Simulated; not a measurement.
Starting geometry of a relaxation: C5H11Si (intended: SMILES C=[C][Si](C)(C)C), flat 2D drawing taken as the geometry.

```xyz
17

C      2.7386    -0.6548     0.0000
C      1.0895    -1.3039     0.0000
Si    -0.2972    -0.2004     0.0000
C     -1.6840     0.9032     0.0000
C     -1.4008    -1.5871     0.0000
C      0.8064     1.1864     0.0000
H      3.5887    -1.3312     0.0000
H      2.9000     0.4233     0.0000
H     -2.5337     1.5795     0.0000
H     -2.4582     0.1428     0.0000
H     -1.1168     1.8283     0.0000
H     -2.0768    -2.4365     0.0000
H     -2.3265    -1.0195     0.0000
H     -0.5509    -2.2634     0.0000
H      1.4825     2.0359     0.0000
H      0.0450     1.9616     0.0000
H      1.7944     0.7359     0.0000
```
Charge 0, spin multiplicity 2.

Method: PBE/def2-TZVP, unrestricted.

The run did not converge; its last values are not results. Cause: geometry relaxation did not converge after 150 steps: max|allowed force component| = 2.88e-2 eV/Å (threshold 4.0e-3). One methyl group came off the silicon early in the run and was still detached at the last step, so what was being relaxed was no longer the intended radical. Start from a three-dimensional geometry closer to equilibrium.

It made 150 energy evaluations.
